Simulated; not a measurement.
A nudged elastic band was laid between two geometries of C2H6LiN (10 atoms, charge 0, multiplicity 1).

These are results of RKS BHLYP-D4/def2-SVP, not measurements.

```json
{"movable images": "5", "climbing image": "yes", "spring": "5.0 eV/Å²", "optimiser": "quadratic models (default)", "start path": "through a guess of the saddle point", "force threshold": "0.05 eV/Å", "iteration limit": "60", "end points": "relaxed"}
```

First end point:

```xyz
10
Properties=species:S:1:pos:R:3
Li -1.780 -0.977 -1.195
N -0.469 -0.264 -0.319
C 0.116 1.007 -0.607
C 0.188 -0.861 0.800
H -0.370 1.491 -1.466
H 0.047 1.727 0.234
H 1.196 0.951 -0.853
H -0.241 -1.843 1.046
H 0.124 -0.254 1.726
H 1.273 -1.028 0.638
```

Last end point:

```xyz
10
Properties=species:S:1:pos:R:3
Li -1.311 -1.239 -1.520
N -0.342 -0.336 -0.405
C 0.165 0.979 -0.642
C 0.063 -0.791 0.887
H -0.192 1.730 0.092
H 1.272 1.039 -0.602
H -0.127 1.355 -1.633
H -0.307 -1.806 1.095
H -0.302 -0.152 1.716
H 1.164 -0.831 1.015
```

Q: Which bonds break or form, and what moves?

A: No bond is made or broken. The dihedral C4–N2–C3–H5 goes from 180 to -60°. The two ends are copies of one structure, up to a mirror image or an exchange of like atoms.

Q: What energy profile does the band end with?

A: The run converged. The highest image is number 3 of 0 to 6, 0.185 eV above the ends, which have the same energy within 2 meV. A vibrational analysis at the climbing image gives one clearly imaginary mode, 287i cm⁻¹: a first-order saddle point.

```tsv
image	path coordinate (Å)	energy (eV)	dihedral C4–N2–C3–H5 (°)
0	0.00	0.000	180
1	0.54	0.044	-161
2	1.09	0.135	-141
3	1.63	0.185	-120
4	2.17	0.136	-98
5	2.72	0.045	-79
6	3.26	0.000	-60
```

Q: What is the geometry of the highest image?

A: 
```xyz
10
Properties=species:S:1:pos:R:3
Li -1.388 -1.240 -1.426
N -0.357 -0.301 -0.396
C 0.153 1.024 -0.637
C 0.088 -0.825 0.859
H -0.636 1.788 -0.756
H 0.788 1.390 0.185
H 0.781 1.099 -1.543
H -0.309 -1.838 1.031
H -0.226 -0.228 1.739
H 1.189 -0.919 0.947
```

Q: What are the harmonic wavenumbers there?

A: 287i, 153, 227, 296, 431, 761, 1032, 1121, 1154, 1177, 1265, 1300, 1483, 1494, 1516, 1520, 1536, 1548, 2960, 2980, 3001, 3023, 3076, 3091 cm⁻¹.

Run time: 2.1 min on 1 thread of Arm Neoverse V2, on a shared host, peak memory 0.16 GiB.
